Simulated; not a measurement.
```yaml
crystal:
  periodic: [false, false, false]
  atoms:
    - {symbol: In, position_ang: [-0.138476, -0.081545, -2.835604]}
    - {symbol: C, position_ang: [-0.004058, 0.135223, -0.074198]}
    - {symbol: N, position_ang: [-0.026820, 0.080736, 0.954092]}
    - {symbol: C, position_ang: [-0.016389, -0.059546, 2.458320]}
    - {symbol: H, position_ang: [-0.856715, 0.011345, 2.590362]}
    - {symbol: H, position_ang: [0.553584, 1.044287, 2.943866]}
    - {symbol: H, position_ang: [0.339924, -0.820913, 2.554557]}
    - {symbol: H, position_ang: [1.791606, 0.209117, -2.861922]}
    - {symbol: H, position_ang: [-0.919404, 1.563768, -2.640938]}
    - {symbol: H, position_ang: [-0.916235, -1.472499, -3.113629]}
basis:
  gaussian: {orbitals: def2-mTZVP, point_charges: [{charge: -1.00, position_ang: [5.719, -0.686, 0.684]}]}
total_charge: 1
magnetization: {spin_polarized: true, initial_magnetization: 1}
hamiltonian: {xc: {name: wB97M-V}}
```

```sh
$ dft run in.yaml --threads 4 --pin off --events-out ev --progress --plain --max-ram 3916MiB
```

It prints (some lines left out):

```
Functional definition: wB97M-V
  name "wB97M-V"
  cite "Mardirossian & Head-Gordon, J. Chem. Phys. 144, 214110 (2016) doi:10.1063/1.4952647"
  cite "Becke, J. Chem. Phys. 107, 8554 (1997) doi:10.1063/1.475007"
  cite "Vydrov & Van Voorhis, J. Chem. Phys. 133, 244103 (2010) doi:10.1063/1.3521275"
  # Of w^i u^j: cxij and so on, Table III.
  parameter omega = 0.3/bohr
  parameter cx = 0.15
  parameter cx01 = 1.007
  parameter cx10 = 0.259
  parameter css00 = 0.443
  parameter css04 = -1.437
  parameter css10 = -4.535
  parameter css20 = -3.390
  parameter css43 = 4.278
  parameter cos00 = 1.000
  parameter cos10 = 1.358
  parameter cos20 = 2.924
  parameter cos21 = -8.812
  parameter cos60 = -1.390
  parameter cos61 = 9.142
  parameter b = 6.0
  parameter c = 0.01
  gx(w, u) = 1 - cx + cx01*u + cx10*w
  gss(w, u) = css00 + css04*u^4 + css10*w + css20*w^2 + css43*w^4*u^3
  gos(w, u) = cos00 + cos10*w + (cos20 + cos21*u)*w^2 + (cos60 + cos61*u)*w^6
  exchange = spin_sum(e_x_unif_sr(omega)*gx(b97_w, b97_u_x)) + cx*exact_x_sr(omega) + exact_x_lr(omega)
  correlation = spin_sum(e_c_pw_mod_same_spin*gss(b97_w, b97_u_same))
      + integral(e_c_pw_mod_opposite_spin*gos(b97_w_opposite, b97_u_opposite)) + vv10(b, c)
1159 factors; integrals over basis functions are off by at most 1.0e-3 eV
318 factors; integrals over basis functions are off by at most 9.2e-6 eV
mean field evaluation 1: about -8809.4396 eV, gradient 4.5e1 eV
mean field evaluation 2: about -8811.9737 eV, gradient 3.9e1 eV
mean field evaluation 4: about -8818.6107 eV, gradient 2.3e0 eV
mean field evaluation 8: about -8818.7918 eV, gradient 3.2e-1 eV
mean field evaluation 16: about -8818.7943 eV, gradient 7.8e-3 eV
mean field evaluation 32: about -8818.7943 eV, gradient 4.2e-5 eV
mean field -8818.79433685 eV, -324.0847142859 hartree, gradient 1.6e-5 eV, S^2 0.777754; 2 other end points of the search recorded, 0 dependent functions left out
reference -8818.79440190 eV, -324.0847166763 hartree; 23, 22 occupied and 88, 89 virtual orbitals, 1159 factors
Total energy: -8818.79440190 eV, -324.0847166763 hartree
```

It took 14 s on 4 threads of Arm Neoverse V2 on a shared host, peak host memory 0.55 GiB.

In the def2 sets In takes a core potential; there is no spin–orbit coupling.
